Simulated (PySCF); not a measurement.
# Structure elucidation problem

An unknown has the formula C7H11N2P. Its calculated NMR data are:

1H NMR (300 MHz, computed): δ 10.21 (m, 1H), 6.44 (m, 1H), 3.25 (s, 6H), 2.80 (s, 3H).

13C{1H} NMR (computed): δ 189.3 (CH), 185.3 (C), 162.4 (C), 105.4 (CH), 43.3 (CH3), 29.8 (CH3).

Theory: GFN2-xTB structure, shieldings: GIAO PBE0/pcSseg-1, in PySCF (one conformer, in vacuum, fast rotation and ring inversion assumed for equivalent nuclei, relativity neglected).

Chemical shifts δ = σref − σ; TMS for 1H (σref 31.72), 13C (σref 186.93), all at this level.

Q: Which candidate is it?
A. Cc1cc(N(C)C)pcn1
B. C=Cc1pcnn1C(C)C
C. Cc1cpc(N(C)C)cn1
D. Cc1cncpc1N(C)C

A: A. 

1. 6 carbon signals for 7 carbons: some carbons are equivalent by symmetry or fast rotation.
2. Carbon types of the structure: 2 × C, 2 × CH, 3 × CH3, which accounts for all hydrogens.
3. δC 189.3: aromatic CH next to a ring nitrogen; the adjacent pyridine-type nitrogen withdraws density from it.
4. δC 185.3: aromatic carbon bearing nitrogen; an ipso carbon deshielded by its heteroatom.
5. δC 162.4: substituted aromatic carbon next to a ring nitrogen.
6. δC 105.4: aromatic CH; it is ortho or para to a lone-pair donor and shielded by resonance.
7. δH 10.21: hydrogen on an aromatic CH next to a ring nitrogen; ring current plus the neighbouring ring nitrogen.

The others: Cc1cpc(N(C)C)cn1 has carbons computed at 170.8, 152.8, 151.0, 136.5, 44.3, 29.0; C=Cc1pcnn1C(C)C would give 6 signals for carbon-bound and other non-exchanging H, not 4; Cc1cncpc1N(C)C has carbons computed at 200.9, 186.9, 157.1, 127.3, 45.8, 21.5.

Splittings by 31P in the carbon and heteronuclear signals aren't shown, as no couplings were computed. Shifts are as computed. Against solution values, carbons near 30 ppm lie about +3 ppm off and those near 130 ppm about +5 ppm. Of 1211 compounds with measured shifts, 218 miss one by over three times the rms of a fit or turn the order of signals round; such compounds aren't used in these exercises. Multiplicities follow the n + 1 count of equivalent neighbours, as no J values were calculated; m marks all less simple cases, F and P coupling included.

Time and hardware: 4 timed runs behind this (PBE0/pcSseg-1 NMR shielding; inputs of 21 atoms) needed 90 s to 3.3 min of wall time each, on one thread (processor not recorded).
